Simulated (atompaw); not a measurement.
# Plane-wave convergence, PAW (atompaw) potential for technetium (Tc)

technetium, PAW, made with atompaw 4.2.0.5 (LDA (PW92), scalar-relativistic). Core [Kr], reference 4d5 5s1 5p1. Waves: 5s (bound): rc 3.00 bohr; 5s channel at 0.1 Ry: rc 3.00 bohr; 5p (bound): rc 3.00 bohr; 5p channel at 0.2 Ry: rc 3.00 bohr; 4d (bound): rc 3.00 bohr; 4d channel at 0.3 Ry: rc 2.05 bohr. Local part: bessel scheme, radius 2.75 bohr. Core correction: smooth core density matched at 1.90 bohr. Augmentation charge: besselshape compensation charge, radius 2.02 bohr; PAW radius 3.00 bohr; waves and projectors: custom polynom2 7 10 vanderbiltortho.

The pseudo-atom Hamiltonian at the reference potential is diagonalised in spherical Bessel functions j_l(qr) that vanish at 20 bohr, with q² up to the cutoff. All-electron valence levels (Ry): 5s -0.4549, 5p -0.1648, 4d -0.6008.

Task: How do the lowest levels (Ry) of each channel move with the cutoff, and are there ghosts?

Result:

| cutoff (Ry) | s #1 | p #1 | p #2 | d #1 | d #2 | f #1 | f #2 | Σ f·Δε (mRy) |
| --- | --- | --- | --- | --- | --- | --- | --- | --- |
| 8 | -0.4544 | -0.1646 | 0.0243 | -0.5907 | 0.0331 | 0.0916 | 0.2054 | 51.2 |
| 10 | -0.4547 | -0.1646 | 0.0243 | -0.5944 | 0.0328 | 0.0916 | 0.2054 | 32.9 |
| 12 | -0.4548 | -0.1647 | 0.0243 | -0.5976 | 0.0324 | 0.0916 | 0.2054 | 16.2 |
| 15 | -0.4549 | -0.1648 | 0.0243 | -0.5982 | 0.0320 | 0.0916 | 0.2054 | 13.1 |
| 18 | -0.4549 | -0.1648 | 0.0243 | -0.5990 | 0.0318 | 0.0916 | 0.2054 | 9.3 |
| 21 | -0.4549 | -0.1648 | 0.0243 | -0.5999 | 0.0317 | 0.0916 | 0.2054 | 4.5 |
| 30 | -0.4549 | -0.1648 | 0.0243 | -0.6004 | 0.0317 | 0.0916 | 0.2054 | 2.5 |
| 35 | -0.4549 | -0.1648 | 0.0243 | -0.6006 | 0.0317 | 0.0916 | 0.2054 | 1.1 |
| 40 | -0.4549 | -0.1648 | 0.0243 | -0.6007 | 0.0317 | 0.0916 | 0.2054 | 0.9 |
| 45 | -0.4549 | -0.1648 | 0.0243 | -0.6007 | 0.0317 | 0.0916 | 0.2054 | 0.6 |
| 50 | -0.4549 | -0.1648 | 0.0243 | -0.6008 | 0.0317 | 0.0916 | 0.2054 | 0.4 |
| 400 | -0.4549 | -0.1648 | 0.0243 | -0.6008 | 0.0317 | 0.0916 | 0.2054 | 0.0 |

Result: no extra level below or beside the all-electron valence levels (s, p, d, f tested); 10 mRy is reached at 18 Ry and 1 mRy at 40 Ry.

Run time: the atompaw run behind this took 8.7 s on one thread (processor not recorded).
